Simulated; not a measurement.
Consider the formal exchange of groups at the Si–C bond: `O[SiH2]/C=C\[SiH](O)O` + `FCCl` → `O[SiH2]C(F)Cl` + `C=C[SiH](O)O`.

Gas-phase electronic energies from the program, PBE0-D4/def2-TZVP geometries. CBS: MP2 limit from def2 TZ/QZ plus the TZ coupled-cluster correction, frozen cores. This one scheme is used for every species. Functionals use def2-TZVPP. B3LYP here is the variant with VWN-RPA as its local correlation; programs differ in this. One conformer a species, not always the lowest.

Question: Is it downhill or uphill in electronic energy at CCSD(T)/CBS, and by how much? (An estimate is asked.)

Answer: the program gave: Uphill: ΔE = +3.4 kcal/mol.

Question: What do these levels give: r2SCAN-D4, B3LYP-D4, ωB97M-V, PBE, B3LYP, HF/def2-TZVPP, SCS-MP2/def2-TZVPP, CCSD(T)/def2-TZVPP, HF/def2-QZVPP, SCS-MP2/def2-QZVPP, HF/CBS(def2), CCSD/CBS(def2)? (Best estimate.)

Answer: Computed: r2SCAN-D4 4.0, B3LYP-D4 4.5, ωB97M-V 3.3, PBE 3.4, B3LYP 2.9, HF/def2-TZVPP 2.3, SCS-MP2/def2-TZVPP 3.7, CCSD(T)/def2-TZVPP 4.0, HF/def2-QZVPP 2.2, SCS-MP2/def2-QZVPP 3.4, HF/CBS(def2) 2.2, CCSD/CBS(def2) 3.1 kcal/mol.

Largest T1 diagnostic among the species: 0.012.

The D4 term adds +1.6 kcal/mol with B3LYP and +1.0 kcal/mol with PBE0; it sums over pairs of atoms, weighted by their polarisabilities, and B3LYP, whose exchange is more repulsive, gets the larger term. In def2-TZVPP, CCSD(T) changes the Hartree–Fock value by +1.7 kcal/mol (the triples alone add +0.3 kcal/mol) and MP2 changes it by +1.9 kcal/mol.

Wall times of runs on species here (5 to 15 atoms): PBE0-D4/def2-TZVPP single point (4 runs), 0.6 to 4.2 s each on 2 to 4 threads, plus one NVIDIA H100 GPU for one of the runs; CCSD(T)/def2-TZVPP single point (4 runs), 2.4 s to 2.3 min each on 2 to 4 threads, plus one NVIDIA H100 GPU for one of the runs. They ran on various AMD EPYC and Arm Neoverse processors. The hosts and some GPUs were shared, so the times are rough. The program was a development build.
